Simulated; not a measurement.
Coupled-cluster diagnostics for the cluster Te3Pd2 (the lowest singlet isomer of a short search).

Geometry of the singlet (r2SCAN-D4/def2-SVP):

| atom | x (Å) | y (Å) | z (Å) |
| --- | --- | --- | --- |
| Pd1 | -1.2557 | 0.6658 | 0.4259 |
| Pd2 | 0.5167 | -1.3669 | 0.2570 |
| Te3 | -1.1523 | -0.8557 | -1.7994 |
| Te4 | 0.9337 | 0.6484 | 2.0015 |
| Te5 | 0.9576 | 0.9085 | -0.8849 |

In the def2 sets Pd, Te take a core potential; there is no spin–orbit coupling. Correlated methods freeze 12 core orbitals; core or outer-core shells of Pd, Te are correlated, in sets that lack core-valence functions. No other spin state of charge 0 was run. The structure comes from a short search, and lower isomers may exist.

(1) Estimate the CCSD(T) correlation energy, the shares of MP2 and (T), T1 and the reference's ⟨S²⟩ for: charge 0, singlet, own geometry in def2-SVP; and the rough time on 4 threads of Arm Neoverse V2 on a shared host.

Results:

(1) 
```json
{"state": "charge 0, singlet, own geometry", "basis": "def2-SVP", "correlation (eV)": "-32.723", "MP2 share (%)": "102.5", "(T) share (%)": "5.7", "T1": "0.021", "⟨S²⟩ (pure)": "0.00 (0.00)", "wall time": "2.9 min", "remarks": "restricted SCF unstable"}
```
Customary marks for T1 are 0.02 (closed shells), 0.045 (open shells) and about 0.05 (3d metals). T1 exceeds 0.02 in 1 of 1 rows and 0.045 in 0; the higher it lies, the less the single-reference result can be trusted.
